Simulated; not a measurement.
Relaxed structures of C2H5BS, closed shell (PBE0-D4/def2-TZVP; forces vanish, vibrations not checked; lower isomers may exist, and structures with a doubtful reference or unclear bonds are left out; Å). Computed with an electronic-structure code (basis: def2-TZVPP); correlated methods freeze the cores.

Problem. Rank them by CCSD(T) energy, lowest first, and give each one's height above the lowest. Links in brackets join atoms within 1.22 times the sum of their covalent radii (1.1 for two metals). (Judge from chemistry; the value comes from the calculation.)
A.
C₂H₅BS ([CH2][C]1[BH2][SH]1)
```
9
angstrom
B -0.3343 1.1331 -0.8961
C 0.2688 -0.0874 -0.2182
C 0.6087 -0.8739 0.7811
S 0.7518 -0.3516 -1.9673
H -1.4782 1.1117 -1.2472
H 0.3031 2.1445 -0.9443
H -0.3183 -1.0859 -2.3183
H 0.3026 -0.6151 1.7900
H 1.1878 -1.7797 0.6459
```
B.
C₂H₅BS ([CH3][C]1[BH2][S]1)
```
9
angstrom
B -0.4244 1.2101 -0.8320
C 0.0627 -0.1292 -0.2745
C 0.2956 -0.8925 0.9531
S 0.2921 -0.5230 -1.8404
H -1.5992 1.3798 -0.9909
H 0.3436 2.1270 -0.8934
H -0.6424 -0.9473 1.5165
H 0.9881 -0.3299 1.5892
H 0.6839 -1.8951 0.7725
```
C.
C₂H₅BS ([CH3][B]1[CH2][S]1)
```
9
angstrom
B 0.0747 -0.1613 -0.2705
C -0.3937 1.1440 -0.9279
C 0.3082 -0.9359 1.0434
S 0.1933 -0.2503 -2.0150
H -1.4502 1.3748 -1.0368
H 0.2436 2.0240 -0.9548
H -0.6296 -0.9993 1.6059
H 1.0014 -0.3777 1.6821
H 0.6990 -1.9431 0.8989
```

Solution. By the calculation: C (0.00 kcal/mol), B (29.05 kcal/mol), A (36.95 kcal/mol). Heights count from the lowest.

T1 diagnostic: at most 0.020.

For scale, one of the runs: CCSD(T)/def2-TZVPP, 205 basis functions, launched by `dft run in.yaml --threads 2 --pin off --events-out ev --progress --plain --max-ram 4352MiB`. Time: 83 s of wall clock on 2 CPU threads of an Intel Xeon Platinum 8259CL; the host was shared. Peak host memory: 2.6 GiB.
